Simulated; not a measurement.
Trend from Ac+ to Lr+: ionisation energy by Delta-SCF between NIST ground configurations, and size. Method: Dirac Kohn-Sham, PBE, spin-unpolarised, spherical densities, point nucleus; open shells fill j = l - 1/2 first; computed with a radial shooting solver on a logarithmic mesh with Libxc functionals.

| species | configuration | configuration of the ion | IE (eV) | NIST (eV) | kind | outermost | <r> outermost (bohr) | r at 0.001 e/bohr^3 (bohr) |
|---|---|---|---|---|---|---|---|---|
| Ac+ | [Rn] 7s2 | [Rn] 7s1 | 11.918 | 11.75 | semi-emp. | 7s1/2 | 3.94 | 5.15 |
| Th+ | [Rn] 6d1 7s2 | [Rn] 5f1 6d1 | 11.864 | 12.1 | exp. | 7s1/2 | 3.73 | 5.09 |
| Pa+ | [Rn] 5f2 7s2 | [Rn] 5f2 6d1 | 12.652 | 11.9 | semi-emp. | 7s1/2 | 3.77 | 5.03 |
| U+ | [Rn] 5f3 7s2 | [Rn] 5f4 | 11.958 | 11.6 | exp. | 7s1/2 | 3.70 | 4.98 |
| Np+ | [Rn] 5f4 6d1 7s1 | [Rn] 5f5 | 10.235 | 11.5 | semi-emp. | 7s1/2 | 3.72 | 4.73 |
| Pu+ | [Rn] 5f6 7s1 | [Rn] 5f6 | 11.682 | 11.5 | semi-emp. | 7s1/2 | 3.79 | 4.58 |
| Am+ | [Rn] 5f7 7s1 | [Rn] 5f7 | 11.850 | 11.7 | semi-emp. | 7s1/2 | 3.73 | 4.54 |
| Cm+ | [Rn] 5f7 7s2 | [Rn] 5f8 | 10.910 | 12.4 | semi-emp. | 7s1/2 | 3.48 | 4.81 |
| Bk+ | [Rn] 5f9 7s1 | [Rn] 5f9 | 12.170 | 11.9 | semi-emp. | 7s1/2 | 3.63 | 4.46 |
| Cf+ | [Rn] 5f10 7s1 | [Rn] 5f10 | 12.327 | 12.0 | semi-emp. | 7s1/2 | 3.59 | 4.43 |
| Es+ | [Rn] 5f11 7s1 | [Rn] 5f11 | 12.483 | 12.2 | semi-emp. | 7s1/2 | 3.54 | 4.39 |
| Fm+ | [Rn] 5f12 7s1 | [Rn] 5f12 | 12.641 | 12.4 | semi-emp. | 7s1/2 | 3.50 | 4.36 |
| Md+ | [Rn] 5f13 7s1 | [Rn] 5f13 | 12.799 | 12.4 | semi-emp. | 7s1/2 | 3.45 | 4.33 |
| No+ | [Rn] 5f14 7s1 | [Rn] 5f14 | 12.960 | 12.93 | theory | 7s1/2 | 3.41 | 4.30 |
| Lr+ | [Rn] 5f14 7s2 | [Rn] 5f14 7s1 | 14.819 | 14.54 | theory | 7s1/2 | 3.18 | 4.56 |

Reference values: NIST Atomic Spectra Database (exp. = measured, semi-emp. = semi-empirical, theory = theoretical value adopted there). Spin polarisation and multiplet splitting are left out, so open shells lie too high by an amount that depends on their filling.

Beside tabulated values, note that spin-unpolarised runs miss the spin-polarisation part of the exchange energy of open shells.

Timing: 30 timed runs behind this took 0.26 to 0.32 s of wall time each (median 0.29 s), on one thread (processor not recorded).
